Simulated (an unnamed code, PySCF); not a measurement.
Al(H)3(OMe2) (C2H9AlO), SMILES O(C)C.[AlH3] (of its parts, which are bonded in the computed structure), neutral, multiplicity 1. Atoms are numbered in the order given.

```xyz
13

Al    -1.3279     0.6679     0.4248
H     -1.2934     0.5044     2.0145
H     -1.1973     2.1273    -0.2141
H     -2.1927    -0.4053    -0.3942
C      1.0475     0.2027    -1.2978
O      0.5194    -0.0043     0.0148
C      0.9662    -1.2074     0.6454
H      0.7149    -0.6004    -1.9765
H      0.6675     1.1700    -1.6478
H      2.1475     0.2251    -1.2508
H      2.0654    -1.1994     0.7125
H      0.6293    -2.0883     0.0741
H      0.5294    -1.2239     1.6512
```

Coordinates come from a B3LYP-D3(BJ)/def2-SVP optimisation. The structure was generated by enumeration; whether it is a known compound was not checked.

Two levels are set side by side: PBE-D3(BJ)/def2-SVP (unnamed code) and B3LYP-D3(BJ)/def2-SVP (unnamed code). Each level has its own optimised geometry; the coordinates shown are those of the second. Frequencies come from the Hessian of PySCF at each geometry. Differences are taken from unrounded values.

| quantity | B3LYP-D3(BJ) |
|---|---|
| mean bond length (Å) | 1.356 |
| bond Al1–O6 (Å) | 2.008 |
| bond C5–O6 (Å) | 1.430 |
| bond O6–C7 (Å) | 1.430 |
| bond Al1–H2 (Å) | 1.598 |
| bond Al1–H3 (Å) | 1.598 |
| bond Al1–H4 (Å) | 1.603 |
| bond C5–H8 (Å) | 1.103 |
| bond C5–H9 (Å) | 1.097 |
| bond C5–H10 (Å) | 1.101 |
| bond C7–H11 (Å) | 1.101 |
| bond C7–H12 (Å) | 1.103 |
| bond C7–H13 (Å) | 1.097 |
| highest harmonic wavenumber (cm⁻¹) | 3175 |
| mean harmonic wavenumber (cm⁻¹) | 1361 |
| zero-point energy (kcal/mol) | 64.19 |

Task: What does PBE-D3(BJ) give, and how far is it from B3LYP-D3(BJ)? (An estimate is asked for; the answer gives what the named calculation found.)

Result: 
```tsv
quantity	PBE-D3(BJ)	PBE-D3(BJ) minus B3LYP-D3(BJ)
mean bond length (Å)	1.366	0.010
bond Al1–O6 (Å)	2.025	0.017
bond C5–O6 (Å)	1.434	0.004
bond O6–C7 (Å)	1.434	0.004
bond Al1–H2 (Å)	1.613	0.014
bond Al1–H3 (Å)	1.613	0.014
bond Al1–H4 (Å)	1.618	0.015
bond C5–H8 (Å)	1.111	0.009
bond C5–H9 (Å)	1.105	0.009
bond C5–H10 (Å)	1.110	0.008
bond C7–H11 (Å)	1.110	0.008
bond C7–H12 (Å)	1.111	0.009
bond C7–H13 (Å)	1.105	0.009
highest harmonic wavenumber (cm⁻¹)	3106	-68
mean harmonic wavenumber (cm⁻¹)	1321	-40
zero-point energy (kcal/mol)	62.32	-1.87
```

Exact exchange shortens and stiffens bonds; PBE has none. Differences between two approximate levels are no errors against the true value.
